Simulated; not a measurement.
Reactions of H₉N₃Si₂ (`N[SiH](N)N[SiH3]`).

Gas-phase electronic energies from the program, PBE0-D4/def2-TZVP geometries. CCSD(T)/CBS adds triple-zeta CCSD(T) − MP2 to the extrapolated MP2 energy (def2 sets, frozen cores). This one scheme is used for every species. DFT in def2-TZVPP. def2 core potentials past Kr. For Mg, Sn outer-core shells are correlated without core-valence functions, which leaves a few kJ/mol of doubt a bond. One conformer a species, not always the lowest.

```csv
reaction,CCSD/CBS(def2) (kcal/mol),ωB97M-V (kcal/mol),B2PLYP (kcal/mol),ωB97X-V (kcal/mol),CCSD(T)/CBS(def2) (kcal/mol)
`N[SiH](N)N[SiH3]` + `NCS` → `[SiH3]NCS` + `N[SiH](N)N`,1.5,1.6,0.8,1.5,1.5
`N[SiH](N)N[SiH3]` + `[OH][Mg][SH]` → `[SiH3][O][Mg][SH]` + `N[SiH](N)N`,-16.5,-14.8,-16.6,-15.1,-16.1
`N[SiH](N)N[SiH3]` + HCl → `N[SiH](N)Cl` + `N[SiH3]`,-8.8,-9.0,-9.7,-9.3,-8.5
`N[SiH](N)N[SiH3]` + `[OH][Sn][O][SiH3]` → `[SiH3][O][Sn][O][SiH3]` + `N[SiH](N)N`,-12.4,-11.0,-11.9,-11.3,-11.8
`N[SiH](N)N[SiH3]` + `O[Si]O` → `O[Si]O[SiH3]` + `N[SiH](N)N`,-10.3,-9.5,-11.0,-9.7,-9.8
`N[SiH](N)N[SiH3]` + `C=C(N)S` → `C=C(N)S[SiH3]` + `N[SiH](N)N`,-1.1,-1.2,-1.0,-1.2,-1.6
`N[SiH](N)N[SiH3]` + `CN[SiH2]O` → `CN([SiH3])[SiH2]O` + `N[SiH](N)N`,0.9,1.2,1.3,1.3,0.7
`N[SiH](N)N[SiH3]` + H₂ → `N[SiH2]N` + `N[SiH3]`,14.5,15.5,13.5,14.6,15.6
```

Largest T1 diagnostic: 0.016, for `[OH][Sn][O][SiH3]`.

Wall-clock times of runs on species here: PBE0-D4/def2-TZVP vibrational analysis (16 runs), 0.15 s to 2.4 min each. They ran on 2 to 4 threads of various AMD EPYC and Arm Neoverse processors (where recorded), plus one NVIDIA H100 GPU for one of the runs. Some shared hosts and GPUs; development build.
